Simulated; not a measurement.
Pu93+, 1 electrons, occupied as 1s1.

Method: Dirac Kohn-Sham, LB94 model potential, spin-unpolarised, spherical densities, finite nucleus; Fermi nuclear charge, rms radius 5.8948 fm; computed with a radial shooting solver on a logarithmic mesh with Libxc functionals.

Energy parts (eV):
| part | energy |
|---|---|
| kinetic | 189107.27 |
| electron-nucleus | -328033.96 |
| Hartree | 998.98 |
(The LB94 potential has no energy functional, so no total or exchange-correlation energy is given.)

Orbitals (lengths in bohr, moments of r in powers of bohr):
[
 {"orbital": "1s1/2", "occ.": "1", "eigenvalue (eV)": "-138478.8", "<r>": "0.01310", "<r^2>": "0.0002413", "small-component weight": "1.36e-01"},
 {"orbital": "2s1/2", "occ.": "0", "eigenvalue (eV)": "-35838.59", "<r>": "0.05181", "<r^2>": "0.003240", "small-component weight": "3.50e-02"},
 {"orbital": "2p1/2", "occ.": "0", "eigenvalue (eV)": "-35828.86", "<r>": "0.04114", "<r^2>": "0.002143", "small-component weight": "3.51e-02"},
 {"orbital": "2p3/2", "occ.": "0", "eigenvalue (eV)": "-30811.94", "<r>": "0.05077", "<r^2>": "0.003119", "small-component weight": "3.02e-02"}
]

The highest occupied level is 1s1/2 at -138479 eV. For comparison, the ionisation energy in NIST's Atomic Spectra Database is 138640 eV (theoretical). In exact Kohn-Sham theory the highest level is minus the ionisation energy; the functional's error, spin-orbit coupling or QED terms that a run lacks, the filling of open shells and the uncertainty of a tabulated value can all part the two. Summed over all electrons, <r^2> = 0.0002413 bohr^2, which gives a Langevin (diamagnetic) susceptibility term of -0.000191 x 10^-6 cm^3/mol. The electron density at the nucleus is 2.922e+06 e/bohr^3. The density falls to 0.001 e/bohr^3 at r = 0.10 bohr.

Beside tabulated values, note that spin-unpolarised runs miss the spin-polarisation part of the exchange energy of open shells.

The run behind this took 0.02 s of wall time on one thread (processor not recorded).
